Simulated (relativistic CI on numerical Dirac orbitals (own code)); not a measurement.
# Electric-dipole transitions in Cf LVIII

Computed by Dirac-Coulomb-Breit CI, KLI orbitals optimised for each configuration, a model potential for QED, unscaled Slater integrals (own radial code, finite nucleus).

Configurations in the expansion (outside the closed core [Ar] 3d10): 4s²4p⁶4d⁵, 4s²4p⁶4d⁴4f, 4s²4p⁵4d⁶, 4s²4p⁵4d⁵4f, 4s4p⁶4d⁶, 4s4p⁶4d⁵4f, 4s²4p⁶4d⁴5s, 4s²4p⁶4d³4f5s, 4s²4p⁶4d⁴5p, 4s²4p⁶4d⁴5d, 4s²4p⁵4d⁵5s, 4s²4p⁶4d⁴5f, 4p⁶4d⁶4f, 4s²4p⁶4d³5s5p, 4s4p⁶4d⁴4f5s, 4s²4p⁶4d⁴5g, 4s²4p⁶4d⁴6s, 4p⁶4d⁷, 4p⁵4d⁸, 4p⁵4d⁷4f, 4s²4p⁶4d³5s², 4s²4p⁶4d²4f5s², 4s²4p⁵4d³4f5s², 4s4p⁶4d³4f5s². Double excitations out of closed p, d and f shells are left out; levels of such configurations are missing from the list, as are those of other unlisted configurations, and high levels can miss mixing partners. These lack a partner that the ground configuration has and come out too high: 4s²4p⁵4d⁵5s.

| λ vac (nm) | Lower | Upper | A (s⁻¹) | gf | Branching (%) |
| --- | --- | --- | --- | --- | --- |
| 2.8277 | 4s²4p⁶4d⁵ ⁴D3/2 [5] | 4s²4p⁶4d⁴4f ²P°3/2 [285] | 3.02e+12 | 1.45e+00 | 45.8 |
| 2.8404 | 4s²4p⁶4d⁵ ²D5/2 [1] | 4s²4p⁶4d⁴4f ²D°5/2 [113] | 7.93e+12 | 5.76e+00 | 99.6 |
| 2.8433 | 4s²4p⁶4d⁵ ⁶S5/2 [2] | 4s²4p⁶4d⁴4f ⁴D°3/2 [250] | 1.83e+12 | 8.88e-01 | 72.4 |
| 2.8443 | 4s²4p⁶4d⁵ ²G9/2 [6] | 4s²4p⁶4d⁴4f ²G°9/2 [287] | 1.03e+12 | 1.25e+00 | 17.3 |
| 2.8455 | 4s²4p⁶4d⁵ ²D5/2 [1] | 4s²4p⁶4d⁴4f ²D°3/2 [112] | 4.79e+12 | 2.33e+00 | 96.9 |
| 2.8496 | 4s²4p⁶4d⁵ ⁴G7/2 [3] | 4s²4p⁶4d⁴4f ²G°9/2 [271] | 1.39e+12 | 1.69e+00 | 21.2 |
| 2.8509 | 4s²4p⁶4d⁵ ⁴G7/2 [3] | 4s²4p⁶4d⁴4f ²F°7/2 [270] | 1.50e+12 | 1.46e+00 | 35.3 |
| 2.8511 | 4s²4p⁶4d⁵ ⁶S5/2 [2] | 4s²4p⁶4d⁴4f ²D°3/2 [245] | 2.47e+12 | 1.20e+00 | 74.2 |
| 2.8539 | 4s²4p⁶4d⁵ ⁴G7/2 [3] | 4s²4p⁶4d⁴4f ²G°7/2 [269] | 1.41e+12 | 1.38e+00 | 36.3 |
| 2.8602 | 4s²4p⁶4d⁵ ⁴G7/2 [3] | 4s²4p⁶4d⁴4f ²D°5/2 [266] | 5.46e+12 | 4.02e+00 | 81.9 |
| 2.8623 | 4s²4p⁶4d⁵ ⁶S5/2 [2] | 4s²4p⁶4d⁴4f ²D°5/2 [237] | 2.42e+12 | 1.78e+00 | 78.8 |
| 2.8626 | 4s²4p⁶4d⁵ ²D5/2 [7] | 4s²4p⁶4d⁴4f ²D°5/2 [286] | 2.26e+12 | 1.67e+00 | 55.8 |
| 2.8630 | 4s²4p⁶4d⁵ ²H11/2 [4] | 4s²4p⁶4d⁴4f ²H°11/2 [268] | 4.22e+12 | 6.22e+00 | 61.1 |
| 2.8660 | 4s²4p⁶4d⁵ ²D5/2 [7] | 4s²4p⁶4d⁴4f ²F°7/2 [284] | 2.51e+12 | 2.47e+00 | 45.9 |
| 2.8690 | 4s²4p⁶4d⁵ ⁶S5/2 [2] | 4s²4p⁶4d⁴4f ⁴D°5/2 [235] | 4.00e+12 | 2.96e+00 | 84.0 |
| 2.8702 | 4s²4p⁶4d⁵ ²D5/2 [1] | 4s²4p⁶4d⁴4f ²F°7/2 [104] | 5.17e+12 | 5.11e+00 | 96.6 |
| 2.8761 | 4s²4p⁶4d⁵ ⁶S5/2 [2] | 4s²4p⁶4d⁴4f ⁴D°7/2 [233] | 9.48e+11 | 9.40e-01 | 39.5 |
| 2.8769 | 4s²4p⁶4d⁵ ²F7/2 [8] | 4s²4p⁶4d⁴4f ²G°9/2 [287] | 4.51e+12 | 5.60e+00 | 75.7 |
| 2.8780 | 4s²4p⁶4d⁵ ²D3/2 [10] | 4s²4p⁶4d⁴4f ²F°5/2 [312] | 4.83e+12 | 3.60e+00 | 87.7 |
| 2.8785 | 4s²4p⁶4d⁵ ²G9/2 [6] | 4s²4p⁶4d⁴4f ²G°9/2 [271] | 3.43e+12 | 4.26e+00 | 52.4 |
| 2.8798 | 4s²4p⁶4d⁵ ²G9/2 [6] | 4s²4p⁶4d⁴4f ²F°7/2 [270] | 2.27e+12 | 2.26e+00 | 53.5 |
| 2.8806 | 4s²4p⁶4d⁵ ²F7/2 [8] | 4s²4p⁶4d⁴4f ²F°7/2 [284] | 1.70e+12 | 1.70e+00 | 31.1 |
| 2.8817 | 4s²4p⁶4d⁵ ⁶S5/2 [2] | 4s²4p⁶4d⁴4f ²F°7/2 [231] | 1.01e+12 | 1.01e+00 | 36.1 |
| 2.8854 | 4s²4p⁶4d⁵ ²H11/2 [4] | 4s²4p⁶4d⁴4f ²I°13/2 [257] | 3.40e+12 | 5.94e+00 | 92.2 |
| 2.8857 | 4s²4p⁶4d⁵ ²G9/2 [6] | 4s²4p⁶4d⁴4f ²H°11/2 [268] | 2.62e+12 | 3.93e+00 | 38.0 |
| 2.8879 | 4s²4p⁶4d⁵ ⁴D3/2 [5] | 4s²4p⁶4d⁴4f ⁴F°5/2 [258] | 2.49e+12 | 1.86e+00 | 78.3 |
| 2.8912 | 4s²4p⁶4d⁵ ²D5/2 [1] | 4s²4p⁵4d⁶ ⁴D°7/2 [98] | 1.23e+12 | 1.24e+00 | 84.8 |
| 2.8943 | 4s²4p⁶4d⁵ ⁴D3/2 [5] | 4s²4p⁶4d⁴4f ⁴F°5/2 [253] | 2.31e+12 | 1.74e+00 | 78.4 |
| 2.9069 | 4s²4p⁶4d⁵ ²H11/2 [4] | 4s²4p⁶4d⁴4f ²I°13/2 [244] | 2.88e+12 | 5.12e+00 | 91.2 |
| 2.9085 | 4s²4p⁶4d⁵ ⁴G7/2 [3] | 4s²4p⁶4d⁴4f ⁴G°9/2 [238] | 3.51e+12 | 4.45e+00 | 66.4 |
| 2.9095 | 4s²4p⁶4d⁵ ²H11/2 [4] | 4s²4p⁶4d⁴4f ⁴G°11/2 [242] | 2.40e+12 | 3.66e+00 | 49.1 |
| 2.9149 | 4s²4p⁶4d⁵ ²H11/2 [4] | 4s²4p⁶4d⁴4f ⁴G°9/2 [238] | 1.62e+12 | 2.07e+00 | 30.7 |
| 2.9164 | 4s²4p⁶4d⁵ ²F7/2 [8] | 4s²4p⁶4d⁴4f ²G°7/2 [269] | 1.39e+12 | 1.42e+00 | 35.7 |
| 2.9258 | 4s²4p⁶4d⁵ ²D5/2 [7] | 4s²4p⁶4d⁴4f ²F°7/2 [259] | 2.98e+12 | 3.05e+00 | 62.7 |
| 2.9330 | 4s²4p⁶4d⁵ ²G9/2 [6] | 4s²4p⁶4d⁴4f ⁴G°11/2 [242] | 2.42e+12 | 3.75e+00 | 49.4 |
| 3.0107 | 4s²4p⁶4d⁵ ⁶S5/2 [11] | 4s²4p⁶4d⁴4f ⁴P°5/2 [352] | 2.36e+12 | 1.93e+00 | 64.9 |
| 3.0229 | 4s²4p⁶4d⁵ ²H9/2 [19] | 4s²4p⁶4d⁴4f ²H°9/2 [388] | 2.40e+12 | 3.29e+00 | 79.5 |
| 3.0423 | 4s²4p⁶4d⁵ ⁴G11/2 [13] | 4s²4p⁶4d⁴4f ⁴F°9/2 [355] | 1.43e+12 | 1.99e+00 | 52.9 |
| 3.0497 | 4s²4p⁶4d⁵ ⁴G9/2 [14] | 4s²4p⁶4d⁴4f ²H°11/2 [356] | 1.25e+12 | 2.10e+00 | 43.7 |
| 3.0862 | 4s²4p⁶4d⁵ ⁶S5/2 [2] | 4s²4p⁶4d⁴4f ⁴D°7/2 [162] | 1.06e+12 | 1.22e+00 | 57.7 |
| 3.2992 | 4s²4p⁶4d⁵ ²I13/2 [15] | 4s²4p⁵4d⁶ ²H°11/2 [316] | 1.61e+12 | 3.15e+00 | 73.2 |
| 3.3113 | 4s²4p⁶4d⁵ ⁴G11/2 [13] | 4s²4p⁵4d⁶ ⁴F°9/2 [307] | 1.21e+12 | 1.99e+00 | 54.3 |
| 3.4064 | 4s²4p⁶4d⁵ ²H11/2 [4] | 4s²4p⁵4d⁶ ²G°9/2 [124] | 6.14e+11 | 1.07e+00 | 82.0 |
| 3.4317 | 4s²4p⁶4d⁵ ²I13/2 [15] | 4s²4p⁵4d⁶ ²I°13/2 [288] | 8.72e+11 | 2.16e+00 | 94.9 |
| 3.5412 | 4s²4p⁶4d⁵ ²H11/2 [4] | 4s²4p⁵4d⁶ ²I°13/2 [97] | 4.47e+11 | 1.18e+00 | 98.4 |

Terms are leading LS components. Brackets give the number of a level in order of energy, since labels repeat. The list gives strong lines, with weight on those to low levels, without lines whose two gauges differ by over a factor of 2.5, among the lowest 400 of 10805 levels, so that lines to higher ones, which can be the strongest, are missing. Levels whose partners in the same complex of configurations lie outside the list can be far off, and so can their lines. Rates are taken at the computed energies, electric ones in the length gauge.

At this charge energies of transitions that change n are usually good to better than 1 %, and those within a shell (Δn = 0) to a few per cent.

LS names give the leading component of a level, which can be under half, so a name can repeat, a term be missing and a line seem to break the LS rules.

The calculation behind this needed 17 s of wall time on one thread of Intel Xeon Platinum 8375C (Ice Lake). The host was shared with other jobs.
